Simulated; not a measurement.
Reactions of C2H6FNO, SMILES `NC(F)CO`.

Program: an electronic-structure code. Geometries: PBE0-D4/def2-TZVP. ΔE: electronic, gas phase. CBS: MP2 limit from def2 TZ/QZ plus the TZ coupled-cluster correction, frozen cores. This one scheme is used for every species, atoms too. DFT in def2-TZVPP. Open shells (•) are unrestricted, without spin–orbit coupling. Spin–orbit coupling would lower the free atoms: a little for C, F, O. Each species was taken in one conformer, which may not be the lowest.

```json
{"reaction": "`NC(F)CO` + SiH₄ → `OCC(F)[SiH3]` + NH₃", "r2SCAN-D4 (kJ/mol)": "3"}
{"reaction": "`NC(F)CO` + `C#N` → `N#CC(F)CO` + NH₃", "r2SCAN-D4 (kJ/mol)": "1"}
{"reaction": "`NC(F)CO` + `BC` → `BCC(N)F` + CH₃OH", "r2SCAN-D4 (kJ/mol)": "25"}
{"reaction": "`NC(F)CO` + H₂O → `OCO` + `NCF`", "r2SCAN-D4 (kJ/mol)": "34"}
{"reaction": "`NC(F)CO` → 2 C• + F• + 6 H• + N• + O•", "r2SCAN-D4 (kJ/mol)": "4169"}
{"reaction": "`NC(F)CO` → `CNC(O)F`", "r2SCAN-D4 (kJ/mol)": "9"}
{"reaction": "`NC(F)CO` + H₂ → `NCCO` + H–F", "r2SCAN-D4 (kJ/mol)": "-32"}
{"reaction": "`NC(F)CO` + `CNC` → `CN(C)CO` + `NCF`", "r2SCAN-D4 (kJ/mol)": "16"}
{"reaction": "`NC(F)CO` + CH₄ → `CCC(N)F` + H₂O", "r2SCAN-D4 (kJ/mol)": "-26"}
{"reaction": "`NC(F)CO` + H₂ → `CC(N)F` + H₂O", "r2SCAN-D4 (kJ/mol)": "-96"}
```

Q: Give the CCSD(T)/CBS values in the same order. (An estimate is asked.)

A: The calculation gave: -2, 3, 20, 41, 4173, 11, -54, 15, -38, -106 kJ/mol.

Largest T1 diagnostic: 0.014, for `C#N`.

Wall-clock times of runs on species here (2 to 14 atoms): PBE0-D4/def2-TZVPP single point (21 runs), 0.05 to 7.5 s each; PBE0-D4/def2-TZVP vibrational analysis (15 runs), 0.15 s to 4.9 min each. They ran on 2 to 4 threads of various AMD EPYC, Arm Neoverse and Intel Xeon processors (where recorded). Some hosts were shared with other jobs. The program was a development build.
